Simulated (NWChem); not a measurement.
```json
[
 {"": "A", "SMILES": "I[Si]Cl", "formula": "SiICl, singlet", "geometry optimised at": "PBE0/def2-SVP"},
 {"": "B", "SMILES": "[Cl][Au]", "formula": "AuCl", "geometry optimised at": "PBE0/def2-SVP"},
 {"": "C", "SMILES": "[I][Ge][F]", "formula": "GeIF, singlet", "geometry optimised at": "PBE0/def2-SVP"},
 {"": "D", "SMILES": "[SiH3][GeH]", "formula": "GeSiH4, singlet", "geometry optimised at": "PBE0/def2-SVP"}
]
```

### Question
Rank by vertical ionisation energy (ΔSCF), lowest first, as NWChem gives it at B3LYP/def2-SVP; def2 core potentials past Kr.

### Answer
D (8.81 eV), A (9.37 eV), C (9.80 eV), B (10.45 eV)
